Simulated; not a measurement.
Results of a calculation; reference values are marked as such.
Code: a radial shooting solver on a logarithmic mesh with Libxc functionals. Model: scalar-relativistic Kohn-Sham, LDA (Slater exchange, Perdew-Wang correlation), spin-polarised, spherical densities, finite nucleus; open shells are filled with parallel spins first (spin-orbit coupling, left out, can overturn this in heavy ions); Fermi nuclear charge, rms radius of each element as measured or else 0.836 A^(1/3) + 0.57 fm. Response by self-consistent Sternheimer equations with the Hartree and adiabatic LDA kernel, the relativistic mass of each level held fixed and spin-orbit coupling left out. For heavy and open-shell atoms this level of theory can miss by tens of per cent. Estimate the static dipole polarisabilities of Sg3+ ([Rn] 5f14 6d3) and Rb ([Kr] 5s1) and the C6 coefficients of the three pairs.

Answer. alpha = 10.72 and 280.2 bohr^3; C6 = 72.62 (Sg3+-Sg3+), 310.2 (Sg3+-Rb), 3894 (Rb-Rb) hartree bohr^6.

Time and hardware: of two timed runs behind this, the shorter took 1.6 s of wall time and the longer 3.3 s, on one thread (processor not recorded).
